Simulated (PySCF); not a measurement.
Correlation energy of Po⁺ (polonium, charge +1)

[Xe] 4f14 5d10 6s1 6p3 7s1, high-spin 6S determinant (an excited configuration). All numbers are calculated (PySCF 2.14, the spin-free X2C one-electron Hamiltonian (Gaussian nucleus), in x2c-TZVPPall with one added diffuse shell each of s, p, d, f type (12s8p7d4f, 99 functions)). Frozen: [Xe] 4f14 5d10; 5 electrons correlated.

```csv
level,correlation energy (mhartree)
CCSD,-29.76
(T),-0.51
CCSD(T),-30.27
```

Diagnostics: T1 = 0.0041, D1 = 0.0115, largest double amplitude 0.022.

Is a single reference adequate?

Yes, within this model without spin-orbit coupling: T1 lies below 0.03 and no double amplitude reaches 0.07.

Spin-orbit coupling is strong in this species, so the high-spin LS determinant is a model state.
